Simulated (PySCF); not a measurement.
Intended: C$_{4}$H$_{9}$O$_{2}$Si, charge +1, singlet, at a GFN2-xTB geometry (a state made from the parent by changing its charge), MP2/STO-3G in PySCF.

Input for PySCF:
```python
from pyscf import gto, scf, mp

mol = gto.Mole()
mol.atom = '''
C    -2.79268017   -0.69366276    0.05466119
C    -1.54559927   -1.15560089    0.14006530
Si   -0.01849920   -0.11020672    0.01490462
O     1.47638218   -0.57348387    0.10617126
C     2.34181909   -1.68295373    0.28262895
O    -0.29517550    1.40901161   -0.20671381
C     0.30170856    2.68489781   -0.38264165
H    -3.01802680    0.34896638   -0.09701011
H    -3.63701915   -1.35957054    0.13706141
H    -1.38757865   -2.21843425    0.29429401
H     2.17710533   -2.13661599    1.25899274
H     3.36196777   -1.30562709    0.22086038
H     2.17538791   -2.42038450   -0.50130811
H     2.17538791   -2.42038450   -0.50130811
H     1.38375569    2.63558776   -0.28517445
H     0.03335787    3.04747893   -1.37451355
H    -0.11110403    3.35118895    0.37419076
'''
mol.basis = 'sto-3g'
mol.charge = 1
mol.spin = 0
mol.verbose = 3
mol.build()

mf = scf.RHF(mol)
mf.kernel()

pt = mp.MP2(mf)
pt.kernel()
print('E(MP2) = %.10f' % pt.e_tot)
mf.analyze()
```

It wrote (shortened):

```
Traceback (most recent call last):
  File "input.py", line 27, in <module>
  File "site-packages/pyscf/gto/mole.py", line 2604, in build
  File "site-packages/pyscf/gto/mole.py", line 2392, in nelec
RuntimeError: Electron number 63 and spin 0 are not consistent
Note mol.spin = 2S = Nalpha - Nbeta, not 2S+1
```

Why isn't this the intended calculation, and what should change?

The line of atom 13 was pasted twice. The run stops with an error: `RuntimeError: Electron number 63 and spin 0 are not consistent`. Mend: delete the second copy.
```diff
 mol.atom = '''
-C    -2.79268017   -0.69366276    0.05466119
-C    -1.54559927   -1.15560089    0.14006530
-Si   -0.01849920   -0.11020672    0.01490462
-O     1.47638218   -0.57348387    0.10617126
-C     2.34181909   -1.68295373    0.28262895
-O    -0.29517550    1.40901161   -0.20671381
-C     0.30170856    2.68489781   -0.38264165
-H    -3.01802680    0.34896638   -0.09701011
-H    -3.63701915   -1.35957054    0.13706141
-H    -1.38757865   -2.21843425    0.29429401
-H     2.17710533   -2.13661599    1.25899274
-H     3.36196777   -1.30562709    0.22086038
-H     2.17538791   -2.42038450   -0.50130811
-H     2.17538791   -2.42038450   -0.50130811
-H     1.38375569    2.63558776   -0.28517445
-H     0.03335787    3.04747893   -1.37451355
-H    -0.11110403    3.35118895    0.37419076
+    C    -2.792680   -0.693663    0.054661
+    C    -1.545599   -1.155601    0.140065
+    Si   -0.018499   -0.110207    0.014905
+    O     1.476382   -0.573484    0.106171
+    C     2.341819   -1.682954    0.282629
+    O    -0.295175    1.409012   -0.206714
+    C     0.301709    2.684898   -0.382642
+    H    -3.018027    0.348966   -0.097010
+    H    -3.637019   -1.359571    0.137061
+    H    -1.387579   -2.218434    0.294294
+    H     2.177105   -2.136616    1.258993
+    H     3.361968   -1.305627    0.220860
+    H     2.175388   -2.420384   -0.501308
+    H     1.383756    2.635588   -0.285174
+    H     0.033358    3.047479   -1.374514
+    H    -0.111104    3.351189    0.374191
 '''
```
The mended run converges to -588.32373 Eh.
